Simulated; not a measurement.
Reactions of C$_{4}$H$_{7}$Cl$_{3}$Si$_{2}$ (`C=C[SiH](Cl)C=C[SiH](Cl)Cl`).

Isolated molecules relaxed with PBE0-D4/def2-TZVP; ΔE leaves out vibrations. CBS: MP2 limit from def2 TZ/QZ plus the TZ coupled-cluster correction, frozen cores. This one scheme is used for every species, atoms too. Double bonds are as drawn, so ΔE can hold a change between cis and trans. Functionals use def2-TZVPP. Open shells (•) are unrestricted, without spin–orbit coupling. Spin–orbit coupling would lower the free atoms: a little for C, Cl, Si. One conformer a species, not always the lowest.

| reaction | r2SCAN-D4 (eV) | CCSD/CBS(def2) (eV) | CCSD(T)/CBS(def2) (eV) |
| --- | --- | --- | --- |
| `C=C[SiH](Cl)/C=C\[SiH](Cl)Cl` + NH₃ → `C=C[SiH](N)Cl` + `C=C[SiH](Cl)Cl` | -0.72 | -0.77 | -0.71 |
| `C=C[SiH](Cl)/C=C\[SiH](Cl)Cl` → 4 C• + 3 Cl• + 7 H• + 2 Si• | 64.70 | 63.22 | 64.35 |
| `C=C[SiH](Cl)/C=C\[SiH](Cl)Cl` + `S[SiH2]Cl` → `C=C[SiH](Cl)S[SiH2]Cl` + `C=C[SiH](Cl)Cl` | -0.82 | -0.81 | -0.81 |
| `C=C[SiH](Cl)/C=C\[SiH](Cl)Cl` + `S[SiH2]Cl` → `Cl[SiH2]S[SiH](Cl)Cl` + `C=C[SiH](Cl)C=C` | -0.66 | -0.67 | -0.66 |
| `C=C[SiH](Cl)/C=C\[SiH](Cl)Cl` → `Cl[Si]Cl` + `C=C[SiH](Cl)C=C` | 1.63 | 1.49 | 1.53 |

Largest T1 diagnostic: 0.013, for `Cl[Si]Cl`.

Wall-clock times of runs on species here: PBE0-D4/def2-TZVP vibrational analysis (6 runs), 7.5 s to 4.5 min each. They ran on 2 to 4 threads of AMD EPYC 7R13 or AMD EPYC 9R45 (where recorded), plus one NVIDIA H100 GPU for one of the runs. Some shared hosts and GPUs; development build.
